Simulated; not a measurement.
Input (PBE0/def2-TZVPD):

Input:
```yaml
crystal:
  periodic: [false, false, false]
  atoms:
    - {symbol: Bi, position_ang: [-0.12178988, -0.08764525, 0.18832819]}
    - {symbol: F, position_ang: [-0.32495132, 1.62226459, -0.87482024]}
    - {symbol: F, position_ang: [1.44812468, -0.81398062, -0.86198414]}
basis:
  gaussian:
    orbitals: def2-TZVPD
hamiltonian:
  xc: {name: PBE0}
total_charge: -1
magnetization: {spin_polarized: true, initial_magnetization: 2}
```

Output:

```
Functional definition: PBE0
integrals: 0.05 GiB planned
842 factors; their error is unknown
mean field: 0.60 GiB planned
mean field evaluation 1: about -11271.1711 eV, gradient 2.2e1 eV
mean field evaluation 2: about -11269.3190 eV, gradient 3.5e1 eV
mean field evaluation 4: about -11272.8423 eV, gradient 1.6e0 eV
mean field evaluation 8: about -11272.8630 eV, gradient 4.8e-2 eV
mean field evaluation 16: about -11272.9795 eV, gradient 1.1e-4 eV
mean field evaluation 32: about -11272.8512 eV, gradient 4.2e-1 eV
mean field -11272.97946655 eV, -414.2743542958 hartree, gradient 1.0e-5 eV, S^2 2.003303; 5 other end points of the search recorded, 0 dependent functions left out
reference -11272.97949349 eV, -414.2743552859 hartree; 22, 20 occupied and 114, 116 virtual orbitals, 842 factors
Total energy: -11272.97949349 eV, -414.2743552859 hartree
```

This state (charge -1, triplet) is run at the relaxed geometry of the species with charge 0 and multiplicity 2.
